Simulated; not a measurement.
All-electron atom: Am11+ in [Hg] 5f2 6p2. Method: Dirac Kohn-Sham, relativistic LDA (MacDonald-Vosko exchange, VWN5 correlation), spin-unpolarised, spherical densities, finite nucleus; open shells fill j = l - 1/2 first; Fermi nuclear charge, rms radius 5.9048 fm; computed with a radial shooting solver on a logarithmic mesh with Libxc functionals.

X-ray form factor f0, the Fourier transform of the density (f0(0) = 84):

sin(theta)/lambda (1/angstrom),f0 (electrons)
0.05,83.533
0.1,82.171
0.15,80.028
0.2,77.270
0.25,74.091
0.3,70.679
0.4,63.785
0.5,57.452
0.6,51.980
0.8,43.359
1,36.894
1.25,30.629
1.5,25.640
2,18.623

Time and hardware: the calculation behind this took 0.18 s of wall time on one thread (processor not recorded).
